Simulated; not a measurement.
Born–Oppenheimer molecular dynamics of CH8FMgN (12 atoms, charge 0, multiplicity 1). It starts from a rough guess of a transition structure, not a stationary point.

Theory: UKS PBE-D4/STO-3G.

```json
{
  "ensemble": "NVE (velocity Verlet)",
  "time step": "0.5 fs",
  "steps asked": "150",
  "starting velocities drawn for": "100 K",
  "seed": "779370"
}
```

First frame:

```xyz
12
Properties=species:S:1:pos:R:3
Mg 0.383 -0.608 0.755
H 1.551 0.626 -0.749
C 0.000 -2.584 1.329
H -0.875 1.632 -0.394
F -1.371 0.921 0.446
H 0.948 1.342 -1.056
N -0.061 2.200 -1.286
H 0.906 -3.179 1.392
H -0.528 -2.652 2.276
H -0.636 -3.006 0.553
H -0.451 2.147 -2.217
H 0.136 3.162 -1.049
```

(1) How far do the bonds stretch over the last three quarters of this one trajectory? (Pairs bonded in most of those frames.)

## Answers

(1) 
```csv
bond,mean (Å),spread (Å),shortest,longest
Mg1–H2,1.917,0.247,1.55,2.30
Mg1–C3,2.040,0.152,1.80,2.26
Mg1–F5,1.813,0.155,1.51,1.99
C3–H8,1.106,0.014,1.08,1.13
C3–H9,1.107,0.022,1.07,1.15
C3–H10,1.106,0.009,1.09,1.12
N7–H11,1.064,0.022,1.01,1.11
N7–H12,1.071,0.042,0.99,1.15
```

Mean temperature of the second half: 1128 K. The conserved energy stayed within 0.59 meV per atom of its start (net change -0.51 meV per atom), so the integration is sound. The system heated up, since it started high on the potential surface and ran downhill. A run of 0.075 ps of so small a system gives no equilibrium averages. The orbitals stay closed-shell, which can raise the energy where a bond breaks towards radicals; this wasn't checked here. Limits of this set-up: minimal basis.

Run time: 5.7 min on 1 thread of Arm Neoverse V2, with other jobs on the host, peak memory 0.11 GiB.
